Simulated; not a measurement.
Reactions of H$_{6}$O$_{4}$Si$_{2}$ (`O[SiH2]O[SiH](O)O`).

Calculated with an electronic-structure code (gas phase, PBE0-D4/def2-TZVP geometries, no zero-point term in ΔE). CBS: MP2 limit from def2 TZ/QZ plus the TZ coupled-cluster correction, frozen cores. This one scheme is used for every species, atoms too. Open shells (•) are unrestricted, without spin–orbit coupling. Spin–orbit coupling would lower the free atoms: a little for O, Si. Bonds to Se are less sure, by a few kJ/mol each and by 10 to 20 or more in all where they break to atoms, as the def2 sets lack core-valence functions. Scalar relativity is left out up to krypton. One conformer a species, not always the lowest.

**Question.** Order these by ΔE at CCSD(T)/CBS, lowest first. (Best estimate.)
A. `O[SiH2]O[SiH](O)O` + `CN[SiH2]F` → `CN([SiH2]F)[SiH](O)O` + `O[SiH2]O`
B. `O[SiH2]O[SiH](O)O` + H–F → `O[SiH](O)O[SiH2]F` + H₂O
C. `O[SiH2]O[SiH](O)O` + `F[SiH](F)F` → `O[SiH](O)[Si](F)(F)F` + `O[SiH2]O`
D. `O[SiH2]O[SiH](O)O` + `CC[Se]C` → `C[SiH](O)O[SiH](O)O` + dimethyl selenide
E. `O[SiH2]O[SiH](O)O` + `F[SiH](F)[SiH3]` → `O[SiH](O)[SiH3]` + `O[SiH2]O[SiH](F)F`
F. `O[SiH2]O[SiH](O)O` + `C=CC#C[SeH]` → `C=C[SiH](O)O[SiH2]O` + `OC#C[SeH]`
G. `O[SiH2]O[SiH](O)O` + `[SiH3][SiH2]S` → `O[SiH2]S[SiH2][SiH3]` + `O[SiH](O)O`
H. `O[SiH2]O[SiH](O)O` → 6 H• + 4 O• + 2 Si•

**Answer.** D (-53.4 kJ/mol), B (-39.6 kJ/mol), E (-0.7 kJ/mol), G (+56.5 kJ/mol), A (+66.0 kJ/mol), C (+170.1 kJ/mol), F (+212.6 kJ/mol), H (+4771.7 kJ/mol).

Largest T1 diagnostic: 0.013, for `F[SiH](F)[SiH3]`.

Wall times of runs on species here (2 to 15 atoms): PBE0-D4/def2-TZVP relaxation (21 runs), 0.76 s to 4.3 min each on 2 to 4 threads, plus one NVIDIA H100 GPU for 6 of the runs; PBE0-D4/def2-TZVP vibrational analysis (13 runs), 0.8 s to 3.2 min each on 2 to 4 threads, plus one NVIDIA H100 GPU for one of the runs. They ran on various AMD EPYC, Arm Neoverse and Intel Xeon processors (where recorded). Some hosts and some GPUs were shared with other jobs. The program was a development build.
